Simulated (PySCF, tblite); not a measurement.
Parent: `[CH3:1][c:2]1[cH:3][cH:4][cH:5][c:6]2[n:7][n:8][nH:9][c:10]12`, C7H7N3.

Structures optimised with GFN2-xTB, isolated species. One conformer each, not checked by frequencies here.

```tsv
coordinate of the parent	value
C1–C2	1.497 Å
C2–C3	1.379 Å
C3–C4	1.403 Å
C4–C5	1.373 Å
C5–C6	1.395 Å
C6–N7	1.365 Å
N7–N8	1.263 Å
N8–N9	1.341 Å
N9–C10	1.362 Å
C2–C10	1.396 Å
C6–C10	1.416 Å
C1–C2–C3	123.5°
C1–C2–C10	121.3°
C3–C2–C10	115.2°
C2–C3–C4	122.7°
C3–C4–C5	122.1°
C4–C5–C6	116.8°
C5–C6–N7	132.0°
C5–C6–C10	120.5°
N7–C6–C10	107.5°
C6–N7–N8	109.2°
N7–N8–N9	110.3°
N8–N9–C10	109.8°
C2–C10–N9	134.1°
C2–C10–C6	122.7°
C6–C10–N9	103.2°
```

Task: How does the shared frame change in `[Cl:1][c:2]1[cH:3][cH:4][cH:5][c:6]2[n:7][n:8][nH:9][c:10]12`, C6H4ClN3? Atoms pair as C2 = C2, C3 = C3, C4 = C4, C5 = C5, C6 = C6, N7 = N7, N8 = N8, N9 = N9, C10 = C10 (parent first).

Result: 
| parent | relative | value in the relative | change |
| --- | --- | --- | --- |
| C2–C3 | C2–C3 | 1.377 Å | -0.002 |
| C3–C4 | C3–C4 | 1.402 Å | -0.001 |
| C4–C5 | C4–C5 | 1.374 Å | +0.001 |
| C5–C6 | C5–C6 | 1.395 Å | 0.000 |
| C6–N7 | C6–N7 | 1.363 Å | -0.002 |
| N7–N8 | N7–N8 | 1.262 Å | -0.001 |
| N8–N9 | N8–N9 | 1.338 Å | -0.003 |
| N9–C10 | N9–C10 | 1.358 Å | -0.004 |
| C2–C10 | C2–C10 | 1.389 Å | -0.007 |
| C6–C10 | C6–C10 | 1.420 Å | +0.004 |
| C3–C2–C10 | C3–C2–C10 | 117.5° | +2.3 |
| C2–C3–C4 | C2–C3–C4 | 121.2° | -1.5 |
| C3–C4–C5 | C3–C4–C5 | 122.3° | +0.2 |
| C4–C5–C6 | C4–C5–C6 | 117.1° | +0.3 |
| C5–C6–N7 | C5–C6–N7 | 132.3° | +0.3 |
| C5–C6–C10 | C5–C6–C10 | 120.6° | +0.1 |
| N7–C6–C10 | N7–C6–C10 | 107.1° | -0.4 |
| C6–N7–N8 | C6–N7–N8 | 109.3° | +0.1 |
| N7–N8–N9 | N7–N8–N9 | 110.5° | +0.2 |
| N8–N9–C10 | N8–N9–C10 | 109.6° | -0.2 |
| C2–C10–N9 | C2–C10–N9 | 135.3° | +1.2 |
| C2–C10–C6 | C2–C10–C6 | 121.2° | -1.5 |
| C6–C10–N9 | C6–C10–N9 | 103.5° | +0.3 |

Of the parent's bonds, C2–C10 changes most (-0.007 Å). Bonds of the relative outside the shared frame: Cl1–C2 1.734 Å. Point group Cs → Cs.

Task: How does the shared frame change in `[cH:1]1[cH:2][cH:3][c:4]2[nH:5][n:6][n:7][c:8]2[cH:9]1`, C6H5N3? Atoms pair as C2 = C3, C3 = C2, C4 = C1, C5 = C9, C6 = C8, N7 = N7, N8 = N6, N9 = N5, C10 = C4 (parent first).

Result: 
```tsv
parent	relative	value in the relative	change
C2–C3	C3–C2	1.376 Å	-0.003
C3–C4	C2–C1	1.403 Å	0.000
C4–C5	C1–C9	1.375 Å	+0.002
C5–C6	C9–C8	1.395 Å	0.000
C6–N7	C8–N7	1.365 Å	0.000
N7–N8	N7–N6	1.263 Å	0.000
N8–N9	N6–N5	1.342 Å	+0.001
N9–C10	N5–C4	1.361 Å	-0.001
C2–C10	C3–C4	1.389 Å	-0.007
C6–C10	C8–C4	1.418 Å	+0.002
C3–C2–C10	C2–C3–C4	116.5°	+1.3
C2–C3–C4	C3–C2–C1	122.0°	-0.7
C3–C4–C5	C2–C1–C9	122.0°	-0.1
C4–C5–C6	C1–C9–C8	117.1°	+0.3
C5–C6–N7	C9–C8–N7	132.1°	+0.1
C5–C6–C10	C9–C8–C4	120.5°	0.0
N7–C6–C10	N7–C8–C4	107.4°	-0.1
C6–N7–N8	C8–N7–N6	109.2°	0.0
N7–N8–N9	N7–N6–N5	110.4°	+0.1
N8–N9–C10	N6–N5–C4	109.7°	-0.1
C2–C10–N9	C3–C4–N5	134.8°	+0.7
C2–C10–C6	C3–C4–C8	122.0°	-0.7
C6–C10–N9	C8–C4–N5	103.3°	+0.1
```

Of the parent's bonds, C2–C10 changes most (-0.007 Å). Point group Cs → Cs.

Task: How does the shared frame change in `[CH2:1]=[CH:2][n:3]1[n:4][n:5][c:6]2[cH:7][cH:8][cH:9][c:10]([CH3:11])[c:12]12` with C1–C2–N3–N4 0°, C9H9N3? Atoms pair as C1 = C11, C2 = C10, C3 = C9, C4 = C8, C5 = C7, C6 = C6, N7 = N5, N8 = N4, N9 = N3, C10 = C12 (parent first).

Result: 
| parent | relative | value in the relative | change |
| --- | --- | --- | --- |
| C1–C2 | C11–C10 | 1.499 Å | +0.002 |
| C2–C3 | C10–C9 | 1.382 Å | +0.003 |
| C3–C4 | C9–C8 | 1.400 Å | -0.003 |
| C4–C5 | C8–C7 | 1.373 Å | 0.000 |
| C5–C6 | C7–C6 | 1.393 Å | -0.002 |
| C6–N7 | C6–N5 | 1.364 Å | -0.001 |
| N7–N8 | N5–N4 | 1.261 Å | -0.002 |
| N8–N9 | N4–N3 | 1.348 Å | +0.007 |
| N9–C10 | N3–C12 | 1.374 Å | +0.012 |
| C2–C10 | C10–C12 | 1.399 Å | +0.003 |
| C6–C10 | C6–C12 | 1.419 Å | +0.003 |
| C1–C2–C3 | C11–C10–C9 | 120.9° | -2.6 |
| C1–C2–C10 | C11–C10–C12 | 123.7° | +2.4 |
| C3–C2–C10 | C9–C10–C12 | 115.4° | +0.2 |
| C2–C3–C4 | C10–C9–C8 | 123.4° | +0.7 |
| C3–C4–C5 | C9–C8–C7 | 121.5° | -0.6 |
| C4–C5–C6 | C8–C7–C6 | 116.7° | -0.1 |
| C5–C6–N7 | C7–C6–N5 | 130.5° | -1.5 |
| C5–C6–C10 | C7–C6–C12 | 121.7° | +1.2 |
| N7–C6–C10 | N5–C6–C12 | 107.8° | +0.3 |
| C6–N7–N8 | C6–N5–N4 | 109.1° | -0.1 |
| N7–N8–N9 | N5–N4–N3 | 111.0° | +0.7 |
| N8–N9–C10 | N4–N3–C12 | 108.9° | -0.9 |
| C2–C10–N9 | C10–C12–N3 | 135.5° | +1.4 |
| C2–C10–C6 | C10–C12–C6 | 121.3° | -1.4 |
| C6–C10–N9 | C6–C12–N3 | 103.2° | 0.0 |

Of the parent's bonds, N9–C10 changes most (+0.012 Å). Bonds of the relative outside the shared frame: C1=C2 1.325, C2–N3 1.388 Å. Point group Cs → Cs.

The numbers are calculated, not measured.
